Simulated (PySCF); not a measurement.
Isomers of C4H7BO, mass 82.059 u with the commonest isotopes. Method: PBE0-D3(BJ)/def2-SVP geometry optimisation, gas phase in PySCF 2.14.0. One conformer each, none proved a minimum here; rigid rotors.

Question: Order these by radius of gyration √(Σ m r²/M), largest first.
A. `[BH2:1][CH2:2][O:3][CH:4]1[CH:5]=[CH:6]1` with H–B1–C2–O3 0° and 180°, B1–C2–O3–C4 180°, C2–O3–C4–C5 91°
B. `[BH2:1][C:2](=[CH2:3])[O:4][CH:5]=[CH2:6]` with B1–C2–O4–C5 26°, C2–O4–C5–C6 -171°
C. `[CH:1]#[C:2][BH:3][CH2:4][O:5][CH3:6]` with C2–B3–C4–O5 178°, B3–C4–O5–C6 179°

Answer: C (2.232 Å), A (1.872 Å), B (1.850 Å).

Question: Order these by rotational constant B, smallest first.
A. `[BH2:1][CH2:2][O:3][CH:4]1[CH:5]=[CH:6]1` with H–B1–C2–O3 0° and 180°, B1–C2–O3–C4 180°, C2–O3–C4–C5 91°
B. `[CH:1]#[C:2][B:3]([CH3:4])[O:5][CH3:6]` with C2–B3–O5–C6 0°
C. `[CH:1]#[C:2][BH:3][CH2:4][O:5][CH3:6]` with C2–B3–C4–O5 178°, B3–C4–O5–C6 179°
D. `[BH2:1][C:2](=[CH2:3])[O:4][CH:5]=[CH2:6]` with B1–C2–O4–C5 26°, C2–O4–C5–C6 -171°

Answer: C (1303 MHz), A (1922 MHz), D (2243 MHz), B (3215 MHz).

Question: Order these by dipole moment, largest first.
A. `[BH2:1][C:2](=[CH2:3])[O:4][CH:5]=[CH2:6]` with B1–C2–O4–C5 26°, C2–O4–C5–C6 -171°
B. `[BH2:1][CH2:2][O:3][CH:4]1[CH:5]=[CH:6]1` with H–B1–C2–O3 0° and 180°, B1–C2–O3–C4 180°, C2–O3–C4–C5 91°
C. `[CH:1]#[C:2][B:3]([CH3:4])[O:5][CH3:6]` with C2–B3–O5–C6 0°
D. `[CH:1]#[C:2][BH:3][CH2:4][O:5][CH3:6]` with C2–B3–C4–O5 178°, B3–C4–O5–C6 179°

Answer: D (1.92 D), B (1.72 D), C (1.41 D), A (0.73 D).

```
    SMILES  point group  Ia (u·Å²)  Ib (u·Å²)  Ic (u·Å²)      κ  μa (D)  μb (D)  μc (D)
BC(=C)OC=C           C1      57.29     225.34     279.02  -0.88    0.63    0.01    0.36
 BCOC1C=C1           C1      37.04     262.94     274.95  -0.99    1.06    1.29    0.45
 C#CB(C)OC            –     127.61     157.19     278.47   0.31    0.30    1.37    0.02
   C#CBCOC      near Cs      24.25     387.72     405.62  -0.99    0.39    1.88    0.04
```

Time and hardware: 4 timed runs behind this (PBE0-D3(BJ)/def2-SVP geometry optimisation; inputs of 13 atoms) took 26 to 50 s of wall time each, on one thread of Arm Neoverse V1 or Intel Xeon Platinum 8559C. The hosts were shared with other jobs, which can slow a run.
